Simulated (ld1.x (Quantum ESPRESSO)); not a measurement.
## PBE RRKJ dataset for Bk, scalar-relativistic all-electron reference.

```json
{
 "Element": "berkelium",
 "Generator": "ld1.x (Quantum ESPRESSO) 7.5",
 "Type": "norm-conserving RRKJ (Kleinman–Bylander form)",
 "Functional": "PBE",
 "Relativity": "scalar-relativistic",
 "Frozen core": "[Xe] 4f14 5d10 5f8",
 "Valence charge": "11",
 "Reference configuration": "6s2 6p6 6d1 7s1.5 7p0 (charge +0.5)",
 "Partial waves": "6p (bound): rc 2.90 bohr; 6d (bound): rc 3.60 bohr; 6s (bound): rc 1.70 bohr",
 "Local potential": "the s channel",
 "Core correction": "a·sin(br)/r model core inside 1.75 bohr"
}
```

Occupied shells without a wave of their own: 7s. They enter only through the test configuration that unscreens the potential, and ld1.x also counts them in the model core charge.

**Question.** Does the generator finish with these settings?

**Answer.** Yes, a potential is produced.

**Question.** Estimate the cutoffs (Ry, on a coarse ladder) from which the occupation-weighted sum of valence levels, in a spherical-Bessel basis at the reference potential, stays within 10 and 1 mRy of its value at 400 Ry.

**Answer.** 50 Ry and 90 Ry.

**Question.** What does a ghost test show?

**Answer.** No extra level below or beside the all-electron valence levels (p, d, s, f tested).

**Question.** Which valence shell sets the plane-wave cutoff?

**Answer.** 6s: its level needs 90 Ry to come within 1 mRy, against 50 Ry for 7s.

**Question.** Tests: 6s2 6p6 6d1 7s2 7p0; 6s2 6p6 6d1 7s1 7p0; 6s2 6p6 6d1 7s0 7p0; 6s2 6p6 6d1 7s1 7p1; 6s2 6p6 6d2 7s0 7p0; 6s2 6p6 6d0 7s0 7p0; 6s2 6p6 6d2 7s1 7p0. Which has the largest error in its energy relative to the reference configuration, and how large is it?

**Answer.** 6s2 6p6 6d0 7s0 7p0, with -1569 meV (all-electron minus pseudo) on +36.14 eV.

ld1.x takes every shell without a wave as core, so the model core holds the 7s electrons as well and exchange and correlation see them twice. This cancels in the reference configuration, but the file is broken for other ones, and its errors say nothing about a proper core correction.

Timing: the run behind this took 2.8 s on one thread (processor not recorded).
